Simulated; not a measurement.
Someone proposes this structure and relaxes it. [H3O4Si]−, multiplicity 1.

```xyz
8

O     -1.4226     0.8647     0.5572
Si    -0.1688     0.1247     0.0199
O     -0.4889    -1.1765    -0.9818
O      0.9448     1.0085    -0.8554
O      0.8188    -0.5248     1.2239
H     -1.2218    -1.0356    -1.4608
H      1.2085     1.7661    -0.3797
H      0.3301    -1.0271     1.8767
```
Charge -1, spin multiplicity 1.

Q: What does the optimisation end at, by PBE0/def2-TZVPD, unrestricted?

A: After 12 energy evaluations the energy has fallen by 5.64 kcal/mol and the intended bonds are there. The end point (C3): minimum.

Final geometry:
```xyz
8

O     -1.2971     0.8423     0.5667
Si    -0.0707     0.0455     0.0302
O     -0.4317    -1.1528    -1.0973
O      1.0988     0.9715    -0.7525
O      0.8134    -0.7816     1.2016
H     -1.3133    -0.9690    -1.4262
H      0.9440     1.8841    -0.5025
H      0.2566    -0.8401     1.9800
```

No other multiplicity that converged ends lower. At the end point <S²> = 0.00. Bonds are judged by distance (1.2 times the sum of covalent radii, 1.32 for bridging hydrogen, 1.5 where pieces are held stiffly; atoms across a flat four-ring of two O, N, S or halogen bridges, and doubly bridged s-block atoms, are not joined).
